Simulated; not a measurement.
Isoelectronic series with 5 electrons, each ion in its NIST ground configuration. All-electron calculation, scalar-relativistic Kohn-Sham, r2SCAN, spin-polarised, spherical densities, finite nucleus; open shells are filled with parallel spins first (spin-orbit coupling, left out, can overturn this in heavy ions); meta-GGA in the generalised Kohn-Sham scheme; Fermi nuclear charge, rms radius of each element as measured or else 0.836 A^(1/3) + 0.57 fm. Program: a radial shooting solver on a logarithmic mesh with Libxc functionals. Total energies (hartree) and mean radii <r> (bohr):

ion,configuration,E (hartree),2p up,2s down,2s up
Rn81+,[He] 2s2 2p1,-11193.3632,0.05543,0.06121,0.06114
Ra83+,[He] 2s2 2p1,-11802.6080,0.05394,0.05927,0.05921
U87+,[He] 2s2 2p1,-13092.6618,0.05113,0.05559,0.05554
Pu89+,[He] 2s2 2p1,-13775.9338,0.04982,0.05384,0.05379
Cm91+,[He] 2s2 2p1,-14487.0353,0.04855,0.05215,0.05210
Cf93+,[He] 2s2 2p1,-15226.1424,0.04734,0.05051,0.05047
Fm95+,[He] 2s2 2p1,-15995.2409,0.04617,0.04892,0.04888
No97+,[He] 2s2 2p1,-16796.4197,0.04504,0.04737,0.04733
Rf99+,[He] 2s2 2p1,-17630.8499,0.04395,0.04586,0.04583
Sg101+,[He] 2s2 2p1,-18501.6056,0.04291,0.04439,0.04436
Hs103+,[He] 2s2 2p1,-19410.8499,0.04189,0.04296,0.04293
Ds105+,[He] 2s2 2p1,-20359.0607,0.04092,0.04156,0.04153

Estimate the row of Th85+ ([He] 2s2 2p1).

Answer. E (hartree) -12435.3389; 2p up 0.05251; 2s down 0.05740; 2s up 0.05734.

Timing: 13 timed runs behind this took 0.1 to 0.11 s of wall time each (median 0.1 s), on one thread (processor not recorded).
